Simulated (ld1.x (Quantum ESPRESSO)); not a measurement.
# Pseudopotential generation for Ra: TM, PBE, scalar-relativistic.

ld1.x (Quantum ESPRESSO) 7.5 was run on this input:

```
&input
   title='Ra', zed=88., rel=1, dft='PBE', iswitch=3,
   config='[Rn] 6d1 7s1 7p0',
   nld=3, rlderiv=4.55, eminld=-2.0, emaxld=5.0, deld=0.02
 /
 &inputp
   pseudotype=2, tm=.true., lloc=-1, rcloc=3.35,
   nlcc=.false.,
   file_pseudopw='Ra.UPF', file_wfcaegen='ae.wfc', file_wfcncgen='nc.wfc', file_beta='beta', file_chi='chi'
 /
3
7S  1  0   1.00   0.00  4.20  4.20  0.0
7P  2  1   0.00   0.00  3.95  3.95  0.0
6D  3  2   1.00   0.00  3.70  3.70  0.0
 &test
   configts(1)='6d1 7s1 7p0'
 /
```

Command:

```bash
ld1.x < Ra.in > Ra.out
```

The program printed (shortened: banner, matrices, multipoles, cross overlaps and the repeated all-electron block are left out):

```
Program LD1 v.7.5
     --------------------------- All-electron run ----------------------------

     Ra
     scalar relativistic calculation

     atomic number is 88.00
     dft =PBE   lsd =0 sic =0 latt =0  beta=0.20 tr2=1.0E-14
     Exchange-correlation= PBE
                           (   1   4   3   4   0   0   0)
     mesh =1287 r(mesh) =  99.25211 a.u. xmin = -7.00 dx = 0.01250
     1 Ry =  13.60569312 eV, c = 137.03599908

     n l     nl                  e(Ry)          e(Ha)          e(eV)
     1 0     1S 1( 2.00)     -7661.7698     -3830.8849   -104243.6880
     2 0     2S 1( 2.00)     -1408.0121      -704.0060    -19156.9801
     2 1     2P 1( 6.00)     -1185.7386      -592.8693    -16132.7948
     3 0     3S 1( 2.00)      -349.2382      -174.6191     -4751.6275
     3 1     3P 1( 6.00)      -286.8269      -143.4135     -3902.4793
     4 0     4S 1( 2.00)       -85.6597       -42.8299     -1165.4598
     4 1     4P 1( 6.00)       -65.2495       -32.6248      -887.7647
     3 2     3D 1(10.00)      -229.1156      -114.5578     -3117.2765
     5 0     5S 1( 2.00)       -17.7873        -8.8936      -242.0085
     5 1     5P 1( 6.00)       -11.6990        -5.8495      -159.1733
     4 2     4D 1(10.00)       -43.5012       -21.7506      -591.8644
     6 0     6S 1( 2.00)        -2.5353        -1.2677       -34.4951
     5 2     5D 1(10.00)        -5.0527        -2.5263       -68.7448
     4 3     4F 1(14.00)       -19.9961        -9.9980      -272.0605
     6 1     6P 1( 6.00)        -1.1888        -0.5944       -16.1749
     6 2     6D 1( 1.00)        -0.0828        -0.0414        -1.1259
     7 0     7S 1( 1.00)        -0.2292        -0.1146        -3.1190
     7 1     7P 1( 0.00)        -0.0717        -0.0358        -0.9755

     final scf error:  5.9E-15 reached in  24 iterations

     Etot =  -49948.484125 Ry,  -24974.242063 Ha, -679583.746967 eV

     Ekin =   57794.418043 Ry,   28897.209021 Ha,  786333.116112 eV
     Encl = -125677.397304 Ry,  -62838.698652 Ha,-1709928.100217 eV
     Eh   =   18807.078199 Ry,    9403.539100 Ha,  255883.334519 eV
     Exc  =    -872.583063 Ry,    -436.291532 Ha,  -11872.097381 eV

     normalization and overlap integrals

     s(1S/1S) =  1.000000  <r> =   0.0145  <r2> =    0.0003  r(max) =   0.0087
     s(2S/2S) =  1.000000  <r> =   0.0612  <r2> =    0.0044  r(max) =   0.0516
     s(2P/2P) =  1.000000  <r> =   0.0564  <r2> =    0.0039  r(max) =   0.0438
     s(3S/3S) =  1.000000  <r> =   0.1578  <r2> =    0.0285  r(max) =   0.1455
     s(3P/3P) =  1.000000  <r> =   0.1611  <r2> =    0.0301  r(max) =   0.1474
     s(4S/4S) =  1.000000  <r> =   0.3438  <r2> =    0.1333  r(max) =   0.3239
     s(4P/4P) =  1.000000  <r> =   0.3687  <r2> =    0.1543  r(max) =   0.3448
     s(3D/3D) =  1.000000  <r> =   0.1463  <r2> =    0.0250  r(max) =   0.1207
     s(5S/5S) =  1.000000  <r> =   0.7314  <r2> =    0.5980  r(max) =   0.6857
     s(5P/5P) =  1.000000  <r> =   0.8255  <r2> =    0.7652  r(max) =   0.7673
     s(4D/4D) =  1.000000  <r> =   0.3842  <r2> =    0.1700  r(max) =   0.3491
     s(6S/6S) =  1.000000  <r> =   1.6759  <r2> =    3.1429  r(max) =   1.5260
     s(5D/5D) =  1.000000  <r> =   0.9956  <r2> =    1.1293  r(max) =   0.8804
     s(4F/4F) =  1.000000  <r> =   0.3877  <r2> =    0.1772  r(max) =   0.3081
     s(6P/6P) =  1.000000  <r> =   2.1028  <r2> =    4.9972  r(max) =   1.8407
     s(6D/6D) =  1.000000  <r> =   4.5278  <r2> =   25.3488  r(max) =   3.0730
     s(7S/7S) =  1.000000  <r> =   4.8281  <r2> =   26.4378  r(max) =   4.0966
     s(7P/7P) =  1.000000  <r> =   7.2597  <r2> =   60.4154  r(max) =   5.9606

     ------------------------ End of All-electron run ------------------------

     --------------------- Generating NC pseudopotential ---------------------

      Generating local potential from pseudized AE potential:
      Matching radius rcloc =   3.3500

      Local pseudo, rcloc= 3.312 Estimated cut-off energy=     2.27 Ry

      Wfc   7S  rcut= 4.148  Using Troullier-Martins method

      Wfc   7P  rcut= 3.946  Using Troullier-Martins method

      Wfc   6D  rcut= 3.661  Using Troullier-Martins method

     ------------------- End of pseudopotential generation -------------------

     Computing logarithmic derivative in   4.55594
     Computing logarithmic derivative in   4.55594
     Computing the partial wave expansion
     R is outside the sphere for l=    0 j= 0.00
     R is outside the sphere for l=    1 j= 0.00
     R is outside the sphere for l=    2 j= 0.00

     ---------------------- Testing the pseudopotential ----------------------

     Ra
     scalar relativistic calculation

     atomic number is 88.00   valence charge is  2.00
     dft =PBE   lsd =0 sic =0 latt =0  beta=0.20 tr2=1.0E-14
     mesh =1287 r(mesh) =  99.25211 xmin = -7.00 dx = 0.01250

     n l     nl             e AE (Ry)        e PS (Ry)    De AE-PS (Ry)
     3 2     6D   1( 1.00)       -0.08275       -0.08275       -0.00000
     1 0     7S   1( 1.00)       -0.22924       -0.22924        0.00000
     2 1     7P   1( 0.00)       -0.07170       -0.07170       -0.00000

     eps = 6.3E-15  iter = 10

     Etot =  -49948.484125 Ry,  -24974.242063 Ha, -679583.746967 eV
     Etotps =    -0.954945 Ry,      -0.477473 Ha,     -12.992690 eV

     Ekin =       0.810547 Ry,       0.405273 Ha,      11.028048 eV
     Encl =      -2.282754 Ry,      -1.141377 Ha,     -31.058450 eV
     Ehrt =       0.773289 Ry,       0.386645 Ha,      10.521139 eV
     Ecxc =      -0.447128 Ry,      -0.223564 Ha,      -6.083493 eV
     Epseu=       0.191101 Ry,       0.095551 Ha,       2.600066 eV

     ---------------------- End of pseudopotential test ----------------------
```

Note: ghost states, extra bound levels that the all-electron valence spectrum of the same l lacks: s at -15.4 eV, p at -1.47 eV. A true bound ghost makes a file unfit for plane-wave use.

Generation and configuration tests took about 2.6 s on one core of a shared server CPU.

Transferability test of the new file with ld1.x, input:

```
&input
   title='Ra', zed=88., rel=1, dft='PBE', iswitch=2,
   config='[Rn] 6d1 7s1 7p0'
 /
 &test
   file_pseudo='Ra.UPF', nconf=8,
   configts(1)='6d1 7s1 7p0',
   configts(2)='6d0 7s2 7p0',
   configts(3)='6d0 7s1 7p0',
   configts(4)='6d0 7s1.5 7p0',
   configts(5)='6d0.5 7s1.5 7p0',
   configts(6)='6d0 7s1 7p1',
   configts(7)='6d0 7s0 7p1',
   configts(8)='6d0 7s0 7p2'
 /
```

```bash
ld1.x < Ra.test.in > Ra.test.out
```

Pseudopotential blocks of its output, shortened (energy terms left out; the distinct warnings before each block abridged to one line each):

```
     ---------------------- Testing the pseudopotential ----------------------

     n l     nl             e AE (Ry)        e PS (Ry)    De AE-PS (Ry)
     3 2     6D   1( 1.00)       -0.08275       -0.08275       -0.00000
     1 0     7S   1( 1.00)       -0.22924       -0.22924        0.00000
     2 1     7P   1( 0.00)       -0.07170       -0.07170       -0.00000

     eps = 1.5E-16  iter =  6

     Etot =  -49948.484125 Ry,  -24974.242063 Ha, -679583.746967 eV
     Etotps =    -0.954945 Ry,      -0.477473 Ha,     -12.992691 eV

     ---------------------- End of pseudopotential test ----------------------

          Warning: n=2, l=1 expected 0 nodes, found 1
     ---------------------- Testing the pseudopotential ----------------------

     n l     nl             e AE (Ry)        e PS (Ry)    De AE-PS (Ry)
     3 2     6D   1( 0.00)       -0.09640       -0.08485       -0.01155  !
     1 0     7S   1( 2.00)       -0.24118       -0.23967       -0.00150
     2 1     7P   1( 0.00)       -0.07414       -0.07414        0.00000

     eps = 8.0E-15  iter = 31

     Etot =  -49948.629694 Ry,  -24974.314847 Ha, -679585.727525 eV
     Etotps =    -1.104065 Ry,      -0.552032 Ha,     -15.021568 eV
     dEtot_ae =      -0.145568 Ry
     dEtot_ps =      -0.149120 Ry,   Delta E=       0.003551 Ry

     ---------------------- End of pseudopotential test ----------------------

          ---------------------- Testing the pseudopotential ----------------------

     n l     nl             e AE (Ry)        e PS (Ry)    De AE-PS (Ry)
     3 2     6D   1( 0.00)       -0.44988       -0.42240       -0.02748  !
     1 0     7S   1( 1.00)       -0.56642       -0.55884       -0.00758  !
     2 1     7P   1( 0.00)       -0.34223       -0.33590       -0.00632  !

     eps = 6.2E-15  iter = 17

     Etot =  -49948.229465 Ry,  -24974.114732 Ha, -679580.282135 eV
     Etotps =    -0.707001 Ry,      -0.353501 Ha,      -9.619241 eV
     dEtot_ae =       0.254660 Ry
     dEtot_ps =       0.247944 Ry,   Delta E=       0.006716 Ry

     ---------------------- End of pseudopotential test ----------------------

          ---------------------- Testing the pseudopotential ----------------------

     n l     nl             e AE (Ry)        e PS (Ry)    De AE-PS (Ry)
     3 2     6D   1( 0.00)       -0.26505       -0.24828       -0.01677  !
     1 0     7S   1( 1.50)       -0.39858       -0.39594       -0.00264
     2 1     7P   1( 0.00)       -0.20243       -0.20092       -0.00152

     eps = 1.5E-15  iter = 21

     Etot =  -49948.470269 Ry,  -24974.235134 Ha, -679583.558436 eV
     Etotps =    -0.945571 Ry,      -0.472786 Ha,     -12.865154 eV
     dEtot_ae =       0.013857 Ry
     dEtot_ps =       0.009374 Ry,   Delta E=       0.004483 Ry

     ---------------------- End of pseudopotential test ----------------------

          ---------------------- Testing the pseudopotential ----------------------

     n l     nl             e AE (Ry)        e PS (Ry)    De AE-PS (Ry)
     3 2     6D   1( 0.50)       -0.08846       -0.08605       -0.00242
     1 0     7S   1( 1.50)       -0.23432       -0.23447        0.00014
     2 1     7P   1( 0.00)       -0.07231       -0.07258        0.00026

     eps = 8.3E-15  iter = 21

     Etot =  -49948.557130 Ry,  -24974.278565 Ha, -679584.740251 eV
     Etotps =    -1.028627 Ry,      -0.514314 Ha,     -13.995190 eV
     dEtot_ae =      -0.073005 Ry
     dEtot_ps =      -0.073682 Ry,   Delta E=       0.000677 Ry

     ---------------------- End of pseudopotential test ----------------------

          ---------------------- Testing the pseudopotential ----------------------

     n l     nl             e AE (Ry)        e PS (Ry)    De AE-PS (Ry)
     3 2     6D   1( 0.00)       -0.16180       -0.14158       -0.02023  !
     1 0     7S   1( 1.00)       -0.29543       -0.29208       -0.00335
     2 1     7P   1( 1.00)       -0.11853       -0.11950        0.00098

     eps = 9.5E-15  iter = 39

     Etot =  -49948.457627 Ry,  -24974.228813 Ha, -679583.386435 eV
     Etotps =    -0.934558 Ry,      -0.467279 Ha,     -12.715304 eV
     dEtot_ae =       0.026499 Ry
     dEtot_ps =       0.020388 Ry,   Delta E=       0.006111 Ry

     ---------------------- End of pseudopotential test ----------------------

          ---------------------- Testing the pseudopotential ----------------------

     n l     nl             e AE (Ry)        e PS (Ry)    De AE-PS (Ry)
     3 2     6D   1( 0.00)       -0.51430       -0.43683       -0.07746  !
     1 0     7S   1( 0.00)       -0.61904       -0.58409       -0.03495  !
     2 1     7P   1( 1.00)       -0.39418       -0.38714       -0.00704  !

     eps = 8.4E-15  iter = 61

     Etot =  -49948.004637 Ry,  -24974.002318 Ha, -679577.223196 eV
     Etotps =    -0.494176 Ry,      -0.247088 Ha,      -6.723613 eV
     dEtot_ae =       0.479488 Ry
     dEtot_ps =       0.460769 Ry,   Delta E=       0.018720 Ry

     ---------------------- End of pseudopotential test ----------------------

          ---------------------- Testing the pseudopotential ----------------------

     n l     nl             e AE (Ry)        e PS (Ry)    De AE-PS (Ry)
     3 2     6D   1( 0.00)       -0.21885       -0.16407       -0.05478  !
     1 0     7S   1( 0.00)       -0.33993       -0.32002       -0.01991  !
     2 1     7P   1( 2.00)       -0.15347       -0.15338       -0.00009

     eps = 6.4E-15  iter = 48

     Etot =  -49948.276131 Ry,  -24974.138065 Ha, -679580.917058 eV
     Etotps =    -0.762838 Ry,      -0.381419 Ha,     -10.378933 eV
     dEtot_ae =       0.207994 Ry
     dEtot_ps =       0.192108 Ry,   Delta E=       0.015887 Ry

     ---------------------- End of pseudopotential test ----------------------
```
